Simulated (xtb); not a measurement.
C₄H₇FO, SMILES OC[C@H]1C[C@@H]1F. All values are semi-empirical tight-binding results from xtb (GFN2-xTB unless named), good for trends rather than for accurate numbers. Coordinates come from a GFN2-xTB optimisation. One conformer was computed; it need not be the lowest.

Optimised geometry:

```xyz
13

O      2.4234     0.5411     0.2322
C      1.4186    -0.1015    -0.5157
C      0.1258    -0.2549     0.2569
C     -0.7544     0.9446     0.5023
C     -1.1879    -0.1237    -0.4438
F     -2.2003    -0.9534    -0.0600
H      2.5667     0.0527     1.0505
H      1.7647    -1.0895    -0.8561
H      1.2628     0.5321    -1.3919
H      0.1658    -0.9887     1.0543
H     -0.4531     1.8939     0.0887
H     -1.2648     1.0107     1.4502
H     -1.2387     0.0533    -1.5107
```

Computed properties:
| Quantity | Value |
|---|---|
| orbital gap | 9.19 eV |
| dipole moment | 0.94 D |
| zero-point energy | 65.1 kcal/mol |
| G − E(el) at 298.15 K (modified RRHO) | 46.1 kcal/mol |
| static polarisability (D4 model) | 51.7 bohr³ |
| solvation energy, GFN2-xTB/ALPB(water) | -5.9 kcal/mol |
| solvation energy, GFN2-xTB/ALPB(octanol) | -6.6 kcal/mol |

Computed IR lines (harmonic; lines under 4 % of the strongest left out, lines within 3 cm⁻¹ merged):
ν (cm⁻¹): 59 (w), 173 (w), 262 (s), 345 (vs), 363 (m), 415 (w), 507 (m), 829 (m), 871 (w), 890 (w), 960 (s), 999 (m), 1051 (m), 1054 (s), 1067 (m), 1086 (w), 1102 (m), 1152 (s), 1189 (w), 1277 (m), 1304 (m), 1347 (m), 1392 (m), 1462 (m), 2865 (s), 2984 (m), 3041 (w), 3051 (m), 3102 (w), 3121 (m), 3546 (w) (against the strongest line: vs over 80 %, s over 45 %, m over 15 %, w over 4 %, vw less)

Computed atomic charges and the Wiberg bond orders between heavy atoms:
charges (e) O1 -0.43, C2 0.08, C3 -0.05, C4 -0.08, C5 0.14, F6 -0.25, H7 0.29, H8 0.03, H9 0.05, H10 0.05, H11 0.06, H12 0.06, H13 0.04. Bond orders O1–C2 1.00, C2–C3 1.00, C3–C4 0.96, C3–C5 0.96, C4–C5 0.97, C5–F6 0.94.
